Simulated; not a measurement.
`[CH3][GeH]([SiH3])[SH]` + `O[SiH2][SiH2]O` → `O[SiH2][SiH2]O[SiH3]` + `[CH3][GeH2][SH]`  (cleavage of the Si–Ge bond)

Program: an electronic-structure code. Geometries: PBE0-D4/def2-TZVP. ΔE: electronic, gas phase. CBS: MP2 limit from def2 TZ/QZ plus the TZ coupled-cluster correction, frozen cores. For Ge outer-core shells are correlated without core-valence functions, which leaves a few kJ/mol of doubt a bond. Scalar relativity is left out up to krypton. One conformer a species, not always the lowest.

`[CH3][GeH]([SiH3])[SH]`:

Z-matrix (Å, degrees):
```
C
Ge 1 1.952
H 1 1.090 2 110.1
H 1 1.091 2 110.0 3 -120.0
H 1 1.091 2 109.9 3 120.1
Si 2 2.383 1 113.5 3 56.2
S 2 2.241 1 104.6 3 -61.1
H 2 1.545 1 110.2 3 -177.9
H 6 1.487 2 109.3 1 -51.4
H 6 1.489 2 111.3 1 69.1
H 6 1.487 2 109.4 1 -170.7
H 7 1.343 2 95.0 1 178.4
```

`O[SiH2][SiH2]O`:

```xyz
10

O    -1.127   -1.103    0.738
Si    0.170   -1.080   -0.308
Si    0.591    1.237   -0.323
O    -0.466    1.855    0.786
H    -1.525   -1.946    0.959
H    -0.203   -1.657   -1.632
H     1.290   -1.911    0.222
H     0.353    1.837   -1.665
H     1.988    1.564    0.070
H    -1.070    1.203    1.154
```

`O[SiH2][SiH2]O[SiH3]`:

Z-matrix (Å, degrees):
```
Si
Si 1 2.355
O 1 1.655 2 111.1
H 1 1.493 2 109.4 3 123.0
H 1 1.485 2 110.7 3 -117.5
O 2 1.650 1 109.6 3 -52.5
H 2 1.488 1 111.5 3 -171.6
H 2 1.490 1 111.0 3 67.8
H 3 0.959 1 116.9 2 63.1
Si 6 1.630 2 143.9 1 41.1
H 10 1.485 6 110.9 2 76.8
H 10 1.494 6 109.8 2 -42.8
H 10 1.481 6 109.0 2 -161.8
```

`[CH3][GeH2][SH]`:

```xyz
9

C    -0.906   -0.413   -0.976
Ge    0.411   -0.245    0.446
S     0.697    1.947    0.742
H    -1.103   -1.466   -1.181
H    -0.536    0.060   -1.886
H    -1.839    0.069   -0.680
H     1.755   -0.888    0.055
H    -0.085   -0.879    1.759
H     1.606    1.815    1.721
```

```csv
species,CCSD/CBS(def2) energy (Eh)
`[CH3][GeH]([SiH3])[SH]`,-2805.83138
`O[SiH2][SiH2]O`,-732.16731
`O[SiH2][SiH2]O[SiH3]`,-1022.48176
`[CH3][GeH2][SH]`,-2515.55006
```

Q: Work out ΔE.

A: ΔE = (-1022.48176) + (-2515.55006) − (-2805.83138) − (-732.16731) = -0.03313 Eh = -20.8 kcal/mol. CCSD(T)/CBS gives -19.9 kcal/mol.

Largest T1 diagnostic among the species: 0.012.

From PBE to PBE0 (25 % exact exchange), in def2-TZVPP and without D4, ΔE moves by −1.9 kcal/mol. In def2-TZVPP, CCSD(T) changes the Hartree–Fock value by +6.7 kcal/mol (the triples alone add +0.9 kcal/mol) and MP2 changes it by +6.1 kcal/mol.

Wall-clock times of runs on species here (9 to 13 atoms): PBE0-D4/def2-TZVPP single point (4 runs), 2.8 to 5 s each on 2 to 4 threads; PBE0-D4/def2-TZVP relaxation (4 runs), 17 s to 3.7 min each on 2 to 4 threads; CCSD(T)/def2-TZVPP single point (4 runs), 5.5 s to 6 min each on 2 to 4 threads, plus one NVIDIA H100 GPU for one of the runs; PBE0-D4/def2-TZVP vibrational analysis (3 runs), 91 s to 4 min each on 2 to 4 threads. They ran on various AMD EPYC and Arm Neoverse processors (where recorded). Some hosts and some GPUs were shared with other jobs. The program was a development build.
